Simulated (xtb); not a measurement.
xtb input (GFN1-xTB):

```bash
xtb mol.xyz --gfn 1 --sp --chrg -1 --uhf 0
```
mol.xyz:
```
13

C     -1.78609132     1.30561807     0.41318106
Si    -1.28160922    -0.22637427    -0.70504320
C     -2.09362740    -1.65222381     0.38964133
Si     0.84844011    -0.53972923     0.28796730
Cl     2.31483519     0.94675172    -0.25540767
H     -2.84030861     1.54976532     0.23797338
H     -1.20279778     2.19054312     0.14131112
H     -1.66003324     1.13510509     1.48928809
H     -3.17863774    -1.63177667     0.23495478
H     -1.91721976    -1.55840798     1.46860978
H     -1.74891431    -2.64259132     0.07475688
H      1.55805874    -1.81329042    -0.07473294
H      0.98033453    -0.51904324     1.79189743
```

From its output:

```
[ERROR] Program stopped due to fatal error
-3- Single point calculation terminated
-2- xtb_calculator_singlepoint: Electronic structure method terminated
-1- scf: Self consistent charge iterator did not converge
########################################################################
```

The run did not converge; its last values are not results.
